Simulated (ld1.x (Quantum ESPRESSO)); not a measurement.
**americium: TM pseudisation with revPBE, scalar-relativistic reference atom.**

The input file (ld1.x (Quantum ESPRESSO) 7.5):

```
&input
   title='Am', zed=95., rel=1, dft='REVPBE', iswitch=3,
   config='[Rn] 5f6 6d0 7s0 7p0',
   nld=4, rlderiv=3.70, eminld=-8.0, emaxld=5.0, deld=0.04
 /
 &inputp
   pseudotype=2, tm=.true., lloc=2,
   nlcc=.true.,
   file_pseudopw='Am.UPF', file_wfcaegen='ae.wfc', file_wfcncgen='nc.wfc', file_beta='beta', file_chi='chi'
 /
4
6S  1  0   2.00   0.00  2.10  2.10  0.0
6P  2  1   6.00   0.00  1.95  1.95  0.0
5F  4  3   6.00   0.00  1.20  1.20  0.0
6D  3  2   0.00   0.00  3.40  3.40  0.0
 &test
   configts(1)='5f6 6s2 6p6 6d0 7s0 7p0'
 /
```

Command:

```bash
ld1.x < Am.in > Am.out
```

The program printed (shortened: banner, matrices, multipoles, cross overlaps and the repeated all-electron block are left out):

```
Program LD1 v.7.5
     --------------------------- All-electron run ----------------------------

     Am
     scalar relativistic calculation

     atomic number is 95.00
     dft =REVPBE   lsd =0 sic =0 latt =0  beta=0.20 tr2=1.0E-14
     Exchange-correlation= REVPBE
                           (   1   4   4   4   0   0   0)
     mesh =1293 r(mesh) =  99.09937 a.u. xmin = -7.00 dx = 0.01250
     1 Ry =  13.60569312 eV, c = 137.03599908

     n l     nl                  e(Ry)          e(Ha)          e(eV)
     1 0     1S 1( 2.00)     -9238.2037     -4619.1019   -125692.1650
     2 0     2S 1( 2.00)     -1750.3767      -875.1884    -23815.0887
     2 1     2P 1( 6.00)     -1435.8693      -717.9347    -19535.9974
     3 0     3S 1( 2.00)      -447.9939      -223.9970     -6095.2680
     3 1     3P 1( 6.00)      -361.4396      -180.7198     -4917.6369
     4 0     4S 1( 2.00)      -117.7836       -58.8918     -1602.5273
     4 1     4P 1( 6.00)       -89.5728       -44.7864     -1218.6995
     3 2     3D 1(10.00)      -290.4800      -145.2400     -3952.1817
     5 0     5S 1( 2.00)       -28.0417       -14.0208      -381.5261
     5 1     5P 1( 6.00)       -19.1870        -9.5935      -261.0522
     4 2     4D 1(10.00)       -62.6008       -31.3004      -851.7274
     6 0     6S 1( 2.00)        -5.7105        -2.8552       -77.6949
     5 2     5D 1(10.00)       -10.2371        -5.1185      -139.2823
     4 3     4F 1(14.00)       -34.4801       -17.2400      -469.1254
     6 1     6P 1( 6.00)        -3.5764        -1.7882       -48.6588
     5 3     5F 1( 6.00)        -2.1678        -1.0839       -29.4941
     6 2     6D 1( 0.00)        -1.6808        -0.8404       -22.8681
     7 0     7S 1( 0.00)        -1.6817        -0.8409       -22.8811
     7 1     7P 1( 0.00)        -1.2179        -0.6089       -16.5699

     final scf error:  9.5E-15 reached in  38 iterations

     Etot =  -60779.014147 Ry,  -30389.507073 Ha, -826940.614798 eV

     Ekin =   72644.251936 Ry,   36322.125968 Ha,  988375.398995 eV
     Encl = -154746.910033 Ry,  -77373.455017 Ha,-2105438.969647 eV
     Eh   =   22324.096223 Ry,   11162.048111 Ha,  303734.802453 eV
     Exc  =   -1000.452272 Ry,    -500.226136 Ha,  -13611.846600 eV

     normalization and overlap integrals

     s(1S/1S) =  1.000000  <r> =   0.0130  <r2> =    0.0002  r(max) =   0.0076
     s(2S/2S) =  1.000000  <r> =   0.0545  <r2> =    0.0035  r(max) =   0.0460
     s(2P/2P) =  1.000000  <r> =   0.0513  <r2> =    0.0032  r(max) =   0.0396
     s(3S/3S) =  1.000000  <r> =   0.1408  <r2> =    0.0227  r(max) =   0.1298
     s(3P/3P) =  1.000000  <r> =   0.1459  <r2> =    0.0247  r(max) =   0.1331
     s(4S/4S) =  1.000000  <r> =   0.3038  <r2> =    0.1041  r(max) =   0.2890
     s(4P/4P) =  1.000000  <r> =   0.3288  <r2> =    0.1227  r(max) =   0.3115
     s(3D/3D) =  1.000000  <r> =   0.1329  <r2> =    0.0206  r(max) =   0.1090
     s(5S/5S) =  1.000000  <r> =   0.6256  <r2> =    0.4373  r(max) =   0.5967
     s(5P/5P) =  1.000000  <r> =   0.7061  <r2> =    0.5594  r(max) =   0.6677
     s(4D/4D) =  1.000000  <r> =   0.3405  <r2> =    0.1333  r(max) =   0.3154
     s(6S/6S) =  1.000000  <r> =   1.3681  <r2> =    2.0878  r(max) =   1.2632
     s(5D/5D) =  1.000000  <r> =   0.8224  <r2> =    0.7678  r(max) =   0.7472
     s(4F/4F) =  1.000000  <r> =   0.3338  <r2> =    0.1300  r(max) =   0.2715
     s(6P/6P) =  1.000000  <r> =   1.6789  <r2> =    3.1577  r(max) =   1.5047
     s(5F/5F) =  1.000000  <r> =   1.2424  <r2> =    1.8675  r(max) =   0.9475
     s(6D/6D) =  1.000000  <r> =   2.4419  <r2> =    6.7673  r(max) =   2.0567
     s(7S/7S) =  1.000000  <r> =   3.1518  <r2> =   11.0058  r(max) =   2.9187
     s(7P/7P) =  1.000000  <r> =   3.8904  <r2> =   16.7586  r(max) =   3.6551

     ------------------------ End of All-electron run ------------------------

     --------------------- Generating NC pseudopotential ---------------------

      Generating local pot.: lloc=2, matching radius rcloc =   3.4000

      Computing core charge for nlcc:

       r > 1.00 : true rho core
       r < 1.00 : rho core = a sin(br)/r    a=  31.87  b=   2.66

      Integrated core pseudo-charge :  15.82

      Wfc   6S  rcut= 2.109  Using Troullier-Martins method

      Wfc   6P  rcut= 1.956  Using Troullier-Martins method

      Wfc   5F  rcut= 1.187  Using Troullier-Martins method

     ------------------- End of pseudopotential generation -------------------

     Computing logarithmic derivative in   3.67809
     Computing logarithmic derivative in   3.67809
     Computing the partial wave expansion
     R is outside the sphere for l=    0 j= 0.00
     R is outside the sphere for l=    1 j= 0.00
       no projector for channel:   2
     R is outside the sphere for l=    3 j= 0.00

     ---------------------- Testing the pseudopotential ----------------------

     Am
     scalar relativistic calculation

     atomic number is 95.00   valence charge is 17.00
     dft =REVPBE   lsd =0 sic =0 latt =0  beta=0.20 tr2=1.0E-14
     mesh =1293 r(mesh) =  99.09937 xmin = -7.00 dx = 0.01250

     n l     nl             e AE (Ry)        e PS (Ry)    De AE-PS (Ry)
     4 3     5F   1( 6.00)       -2.16777       -2.16768       -0.00010
     1 0     6S   1( 2.00)       -5.71047       -5.71047       -0.00000
     2 1     6P   1( 6.00)       -3.57635       -3.57636        0.00001
     3 2     6D   1( 0.00)       -1.68078       -1.68078        0.00000
     2 0     7S   1( 0.00)       -1.68173       -1.89021        0.20848  !
     3 1     7P   1( 0.00)       -1.21787       -1.23645        0.01858  !

     eps = 3.7E-15  iter =  4

     Etot =  -60779.014147 Ry,  -30389.507073 Ha, -826940.614798 eV
     Etotps =  -199.298220 Ry,     -99.649110 Ha,   -2711.590424 eV

     Ekin =     102.176959 Ry,      51.088479 Ha,    1390.188346 eV
     Encl =    -293.627188 Ry,    -146.813594 Ha,   -3995.001419 eV
     Ehrt =     121.423623 Ry,      60.711812 Ha,    1652.052553 eV
     Ecxc =     -58.224886 Ry,     -29.112443 Ha,    -792.189932 eV
     (Ecc =     -35.216977 Ry,     -17.608489 Ha,    -479.151384 eV)
     Epseu=     -71.046728 Ry,     -35.523364 Ha,    -966.639973 eV

     ---------------------- End of pseudopotential test ----------------------
```

Generation and configuration tests took about 3.2 s on one core of a shared server CPU.

Transferability test of the new file with ld1.x, input:

```
&input
   title='Am', zed=95., rel=1, dft='REVPBE', iswitch=2,
   config='[Rn] 5f6 6d0 7s0 7p0'
 /
 &test
   file_pseudo='Am.UPF', nconf=8,
   configts(1)='5f6 6s2 6p6 6d0 7s0 7p0',
   configts(2)='5f7 6s2 6p6 6d0 7s2 7p0',
   configts(3)='5f7 6s2 6p6 6d0 7s1 7p0',
   configts(4)='5f7 6s2 6p6 6d0 7s0 7p0',
   configts(5)='5f8 6s2 6p6 6d0 7s0 7p0',
   configts(6)='5f6 6s2 6p6 6d0 7s2 7p0',
   configts(7)='5f7 6s2 6p6 6d0 7s0 7p1',
   configts(8)='5f7 6s2 6p6 6d0 7s1.5 7p0'
 /
```

```bash
ld1.x < Am.test.in > Am.test.out
```

Pseudopotential blocks of its output, shortened (energy terms left out; the distinct warnings before each block abridged to one line each):

```
     ---------------------- Testing the pseudopotential ----------------------

     n l     nl             e AE (Ry)        e PS (Ry)    De AE-PS (Ry)
     4 3     5F   1( 6.00)       -2.16777       -2.16768       -0.00010
     1 0     6S   1( 2.00)       -5.71047       -5.71047       -0.00000
     2 1     6P   1( 6.00)       -3.57635       -3.57636        0.00001
     3 2     6D   1( 0.00)       -1.68078       -1.68078        0.00000
     2 0     7S   1( 0.00)       -1.68173       -1.89021        0.20848  !
     3 1     7P   1( 0.00)       -1.21787       -1.23645        0.01858  !

     eps = 4.9E-17  iter =  6

     Etot =  -60779.014147 Ry,  -30389.507073 Ha, -826940.614798 eV
     Etotps =  -199.298220 Ry,     -99.649110 Ha,   -2711.590421 eV

     ---------------------- End of pseudopotential test ----------------------

          Warning: n=1, l=0 expected 0 nodes, found 1
     Warning: n=2, l=1 expected 0 nodes, found 1
     ---------------------- Testing the pseudopotential ----------------------

     n l     nl             e AE (Ry)        e PS (Ry)    De AE-PS (Ry)
     4 3     5F   1( 7.00)       -0.18383       -0.09026       -0.09358  !
     1 0     6S   1( 2.00)       -3.73334       -3.63905       -0.09430  !
     2 1     6P   1( 6.00)       -1.67844       -1.60850       -0.06995  !
     3 2     6D   1( 0.00)       -0.08235       -0.04458       -0.03777  !
     2 0     7S   1( 2.00)       -0.27995       -0.30531        0.02536  !
     3 1     7P   1( 0.00)       -0.06805       -0.05030       -0.01775  !

     eps = 2.4E-15  iter = 17

     Etot =  -60782.002754 Ry,  -30391.001377 Ha, -826981.276871 eV
     Etotps =  -202.411421 Ry,    -101.205710 Ha,   -2753.947672 eV
     dEtot_ae =      -2.988607 Ry
     dEtot_ps =      -3.113201 Ry,   Delta E=       0.124593 Ry

     ---------------------- End of pseudopotential test ----------------------

          Warning: n=4, l=3 expected 0 nodes, found 1
     ---------------------- Testing the pseudopotential ----------------------

     n l     nl             e AE (Ry)        e PS (Ry)    De AE-PS (Ry)
     4 3     5F   1( 7.00)       -0.64307       -0.58068       -0.06239  !
     1 0     6S   1( 2.00)       -4.19713       -4.13435       -0.06277  !
     2 1     6P   1( 6.00)       -2.14257       -2.10118       -0.04138  !
     3 2     6D   1( 0.00)       -0.48687       -0.46188       -0.02499  !
     2 0     7S   1( 1.00)       -0.65396       -0.71643        0.06247  !
     3 1     7P   1( 0.00)       -0.36913       -0.35777       -0.01136  !

     eps = 2.8E-15  iter = 12

     Etot =  -60781.540363 Ry,  -30390.770182 Ha, -826974.985724 eV
     Etotps =  -201.906307 Ry,    -100.953154 Ha,   -2747.075259 eV
     dEtot_ae =      -2.526217 Ry
     dEtot_ps =      -2.608087 Ry,   Delta E=       0.081871 Ry

     ---------------------- End of pseudopotential test ----------------------

          ---------------------- Testing the pseudopotential ----------------------

     n l     nl             e AE (Ry)        e PS (Ry)    De AE-PS (Ry)
     4 3     5F   1( 7.00)       -1.17516       -1.16849       -0.00666  !
     1 0     6S   1( 2.00)       -4.73537       -4.72647       -0.00891  !
     2 1     6P   1( 6.00)       -2.67670       -2.67954        0.00284
     3 2     6D   1( 0.00)       -0.96132       -0.96413        0.00281
     2 0     7S   1( 0.00)       -1.08288       -1.19862        0.11574  !
     3 1     7P   1( 0.00)       -0.72475       -0.73269        0.00795  !

     eps = 4.1E-15  iter = 12

     Etot =  -60780.677498 Ry,  -30390.338749 Ha, -826963.245846 eV
     Etotps =  -200.954852 Ry,    -100.477426 Ha,   -2734.130044 eV
     dEtot_ae =      -1.663351 Ry
     dEtot_ps =      -1.656632 Ry,   Delta E=      -0.006720 Ry

     ---------------------- End of pseudopotential test ----------------------

          ---------------------- Testing the pseudopotential ----------------------

     n l     nl             e AE (Ry)        e PS (Ry)    De AE-PS (Ry)
     4 3     5F   1( 8.00)       -0.35726       -0.35071       -0.00655  !
     1 0     6S   1( 2.00)       -3.91298       -3.90421       -0.00878  !
     2 1     6P   1( 6.00)       -1.90698       -1.91554        0.00856  !
     3 2     6D   1( 0.00)       -0.36847       -0.37396        0.00548  !
     2 0     7S   1( 0.00)       -0.56871       -0.63319        0.06447  !
     3 1     7P   1( 0.00)       -0.32239       -0.32597        0.00357

     eps = 1.3E-15  iter = 15

     Etot =  -60781.426540 Ry,  -30390.713270 Ha, -826973.437088 eV
     Etotps =  -201.694078 Ry,    -100.847039 Ha,   -2744.187729 eV
     dEtot_ae =      -2.412394 Ry
     dEtot_ps =      -2.395858 Ry,   Delta E=      -0.016536 Ry

     ---------------------- End of pseudopotential test ----------------------

          ---------------------- Testing the pseudopotential ----------------------

     n l     nl             e AE (Ry)        e PS (Ry)    De AE-PS (Ry)
     4 3     5F   1( 6.00)       -1.00331       -0.84957       -0.15374  !
     1 0     6S   1( 2.00)       -4.53958       -4.39449       -0.14509  !
     2 1     6P   1( 6.00)       -2.42088       -2.30720       -0.11369  !
     3 2     6D   1( 0.00)       -0.63622       -0.56558       -0.07064  !
     2 0     7S   1( 2.00)       -0.75584       -0.81518        0.05934  !
     3 1     7P   1( 0.00)       -0.42540       -0.39411       -0.03129  !

     eps = 6.3E-15  iter = 24

     Etot =  -60781.422615 Ry,  -30390.711307 Ha, -826973.383678 eV
     Etotps =  -201.957918 Ry,    -100.978959 Ha,   -2747.777450 eV
     dEtot_ae =      -2.408468 Ry
     dEtot_ps =      -2.659698 Ry,   Delta E=       0.251229 Ry

     ---------------------- End of pseudopotential test ----------------------

          ---------------------- Testing the pseudopotential ----------------------

     n l     nl             e AE (Ry)        e PS (Ry)    De AE-PS (Ry)
     4 3     5F   1( 7.00)       -0.75331       -0.74172       -0.01158  !
     1 0     6S   1( 2.00)       -4.31152       -4.29767       -0.01385  !
     2 1     6P   1( 6.00)       -2.25469       -2.25265       -0.00204
     3 2     6D   1( 0.00)       -0.56929       -0.56864       -0.00065
     2 0     7S   1( 0.00)       -0.72000       -0.81473        0.09473  !
     3 1     7P   1( 1.00)       -0.42912       -0.43144        0.00232

     eps = 5.0E-15  iter = 15

     Etot =  -60781.251261 Ry,  -30390.625631 Ha, -826971.052291 eV
     Etotps =  -201.533629 Ry,    -100.766814 Ha,   -2742.004708 eV
     dEtot_ae =      -2.237114 Ry
     dEtot_ps =      -2.235409 Ry,   Delta E=      -0.001706 Ry

     ---------------------- End of pseudopotential test ----------------------

          ---------------------- Testing the pseudopotential ----------------------

     n l     nl             e AE (Ry)        e PS (Ry)    De AE-PS (Ry)
     4 3     5F   1( 7.00)       -0.40328       -0.32235       -0.08093  !
     1 0     6S   1( 2.00)       -3.95478       -3.87348       -0.08130  !
     2 1     6P   1( 6.00)       -1.90044       -1.84279       -0.05764  !
     3 2     6D   1( 0.00)       -0.27501       -0.24097       -0.03404  !
     2 0     7S   1( 1.50)       -0.46078       -0.50227        0.04149  !
     3 1     7P   1( 0.00)       -0.21106       -0.19402       -0.01704  !

     eps = 2.3E-15  iter = 14

     Etot =  -60781.818306 Ry,  -30390.909153 Ha, -826978.767328 eV
     Etotps =  -202.210278 Ry,    -101.105139 Ha,   -2751.210991 eV
     dEtot_ae =      -2.804159 Ry
     dEtot_ps =      -2.912058 Ry,   Delta E=       0.107899 Ry

     ---------------------- End of pseudopotential test ----------------------
```
